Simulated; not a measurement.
Db, configuration [Hg] 5f14 6p5 6d3 7s2 7d1 (not the ground configuration).

All-electron calculation, Dirac Kohn-Sham, SOGGA, spin-unpolarised, spherical densities, point nucleus; open shells fill j = l - 1/2 first. Program: a radial shooting solver on a logarithmic mesh with Libxc functionals.

Energy parts (eV):
total: -1082516.10
kinetic: 1466247.38
electron-nucleus: -2925485.15
Hartree: 393266.93
exchange-correlation: -16545.27

Orbitals (lengths in bohr, moments of r in powers of bohr; r(90%) holds 90 % of the orbital's charge):
orbital	occ.	eigenvalue (eV)	r(90%)	small-component weight
1s1/2	2	-161772.2	0.0208	1.76e-01
2s1/2	2	-31879.40	0.0727	4.28e-02
2p1/2	2	-30834.17	0.0621	4.29e-02
2p3/2	4	-23244.49	0.0784	3.38e-02
3s1/2	2	-8377.687	0.177	1.49e-02
3p1/2	2	-7909.615	0.169	1.49e-02
3p3/2	4	-6101.037	0.199	1.22e-02
3d3/2	4	-5413.875	0.177	1.21e-02
3d5/2	6	-5082.148	0.185	1.15e-02
4s1/2	2	-2301.839	0.368	5.68e-03
4p1/2	2	-2084.572	0.367	5.57e-03
4p3/2	4	-1582.865	0.424	4.54e-03
4d3/2	4	-1255.560	0.423	4.31e-03
4d5/2	6	-1169.711	0.438	4.09e-03
4f5/2	6	-738.4970	0.425	3.74e-03
4f7/2	8	-713.9806	0.433	3.65e-03
5s1/2	2	-557.5966	0.726	2.05e-03
5p1/2	2	-465.7588	0.750	1.94e-03
5p3/2	4	-329.9186	0.869	1.53e-03
5d3/2	4	-199.4908	0.956	1.30e-03
5d5/2	6	-179.7811	0.996	1.21e-03
6s1/2	2	-91.2530	1.57	5.30e-04
6p1/2	2	-62.1587	1.74	4.38e-04
6p3/2	3	-38.9676	2.13	2.96e-04
5f5/2	6	-32.4845	1.37	7.50e-04
5f7/2	8	-29.1314	1.42	7.14e-04
7s1/2	2	-10.8712	4.13	7.63e-05
6d3/2	3	-9.2630	3.30	1.33e-04
6d5/2	0	-7.8271	3.55	1.15e-04
7d3/2	1	-0.6953	15.7	3.60e-06
7d5/2	0	-0.6689	16.0	3.45e-06

The highest occupied level is 7d3/2 at -0.695 eV. The configuration is held as typed, so some empty levels lie below it. Summed over all electrons, <r^2> = 204.6 bohr^2, which gives a Langevin (diamagnetic) susceptibility term of -162 x 10^-6 cm^3/mol.

Run on one thread of a shared host, so times are rough (Intel(R) Xeon(R) Platinum 8259CL CPU @ 2.50GHz): 0.44 s of CPU time, 0.44 s wall, 19 iterations on 2728 mesh points.
